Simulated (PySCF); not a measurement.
The vertical singlet excitations below were computed for one of the candidates. Method: PySCF, TDDFT wB97X-D/def2-SVPD, vertical, gas phase, core orbitals frozen in the response. Geometries: PBE0-D3(BJ)/def2-SVP, one conformer each.

```json
{"state": "S1", "ν̃ (cm⁻¹)": "33130", "f": "0.0007", "main configurations (H = HOMO, L = LUMO)": "H→L (98%)"}
{"state": "S2", "ν̃ (cm⁻¹)": "54820", "f": "0.020", "main configurations (H = HOMO, L = LUMO)": "H→L+1 (74%), H→L+2 (19%)"}
{"state": "S3", "ν̃ (cm⁻¹)": "60630", "f": "0.023", "main configurations (H = HOMO, L = LUMO)": "H→L+3 (40%), H→L+4 (29%), H→L+5 (12%)"}
{"state": "S4", "ν̃ (cm⁻¹)": "61090", "f": "0.105", "main configurations (H = HOMO, L = LUMO)": "H-1→L (48%), H→L+2 (27%), H→L+1 (11%)"}
{"state": "S5", "ν̃ (cm⁻¹)": "61570", "f": "0.442", "main configurations (H = HOMO, L = LUMO)": "H-1→L (43%), H→L+2 (36%)"}
{"state": "S6", "ν̃ (cm⁻¹)": "63720", "f": "0.016", "main configurations (H = HOMO, L = LUMO)": "H→L+5 (54%), H→L+4 (27%)"}
{"state": "S7", "ν̃ (cm⁻¹)": "64720", "f": "0.0022", "main configurations (H = HOMO, L = LUMO)": "H-2→L (87%)"}
{"state": "S8", "ν̃ (cm⁻¹)": "66140", "f": "0.053", "main configurations (H = HOMO, L = LUMO)": "H→L+6 (66%), H→L+4 (10%), H→L+3 (8%)"}
{"state": "S9", "ν̃ (cm⁻¹)": "68340", "f": "0.019", "main configurations (H = HOMO, L = LUMO)": "H-1→L+1 (51%), H-1→L+2 (32%)"}
{"state": "S10", "ν̃ (cm⁻¹)": "68760", "f": "0.0021", "main configurations (H = HOMO, L = LUMO)": "H→L+3 (22%), H→L+5 (21%), H→L+6 (16%)"}
```

Orbital energies (eV): HOMO-3 -12.64, HOMO-2 -11.90, HOMO-1 -11.07, HOMO -9.26, LUMO 0.57, LUMO+1 1.93, LUMO+2 2.31.

**Question.** Which candidate is it? All have the formula C3H6F3NSi.
A. `C(C[SiH2]N)(F)=C(F)F`
B. `FC(F)(F)C/C=N\[SiH3]`
C. `FC(F)=C(F)CN[SiH3]`

**Answer.** B. Its S1, at 4.11 eV, is the lowest among the candidates; the nearest of the others has S1 at 6.30 eV. S1 is HOMO→LUMO (98%). Löwdin shares by element: HOMO nitrogen 56%, carbon 20% or more, silicon 10%; LUMO carbon 44% or more, nitrogen 32%, silicon 8% (atoms not listed hold the other 17%). At the same level the other candidates give, for their lowest levels:
- `N[SiH2]CC(F)=C(F)F`: 6.33 eV (f 0.015); 6.66 eV (f 0.016); 7.20 eV (f 0.018); 7.42 eV (f 0.472); 7.61 eV (f 0.048); T1 4.50 eV; HOMO -8.88, LUMO 1.73 eV
- `FC(F)=C(F)CN[SiH3]`: 6.30 eV (f 0.018); 6.84 eV (f 0.011); 7.21 eV (f 0.087); 7.37 eV (f 0.046); 7.43 eV (f 0.025); T1 4.56 eV; HOMO -9.04, LUMO 1.73 eV

Conformer computed: `[F:1][C:2]([F:3])([F:4])[CH2:5]/[CH:6]=[N:7]\[SiH3:8]`: F1–C2–C5–C6 -61°, C2–C5–C6–N7 135°.
Triplets come from the Tamm–Dancoff approximation.

Time and hardware: 3 timed runs behind this (TDDFT wB97X-D/def2-SVPD; inputs of 14 atoms) took 1.8 to 7 min of wall time each, on one thread of various Arm Neoverse and Intel Xeon processors. The hosts were shared, so the times are rough.
